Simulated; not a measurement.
Values are calculated unless marked as measured or tabulated.
The nobelium ion No3+, configuration [Rn] 5f(up 6.5, down 6.5) (fractional occupations, a model configuration).

Code: a radial shooting solver on a logarithmic mesh with Libxc functionals. Model: scalar-relativistic Kohn-Sham, BLYP, spin-polarised, spherical densities, point nucleus.

Energy parts (eV):
total: -995723.64
kinetic: 1239440.24
electron-nucleus: -2581361.19
Hartree: 361779.11
exchange-correlation: -15581.79

Orbitals (lengths in bohr, moments of r in powers of bohr; r(90%) holds 90 % of the orbital's charge):
orbital  occ.  eigenvalue (eV)  r(90%)
1s          2        -150518.7  0.0217
2s          2        -29349.39  0.0763
2p          6        -23287.79  0.0770
3s          2        -7664.404   0.185
3p          6        -6022.939   0.199
3d         10        -4839.387   0.188
4s          2        -2084.965   0.385
4p          6        -1552.301   0.427
4d         10        -1101.273   0.450
4f         14        -651.0088   0.451
5s          2        -505.9547   0.766
5p          6        -334.2034   0.881
5d         10        -178.1507    1.04
5f         13         -36.4678    1.60
6s          2         -94.2800    1.69
6p          6         -54.4701    2.18

The highest occupied level is 5f at -36.468 eV. Summed over all electrons, <r^2> = 47.17 bohr^2, which gives a Langevin (diamagnetic) susceptibility term of -37.4 x 10^-6 cm^3/mol.

Run time: the run behind this needed 0.51 s (wall time) on one thread (processor not recorded).
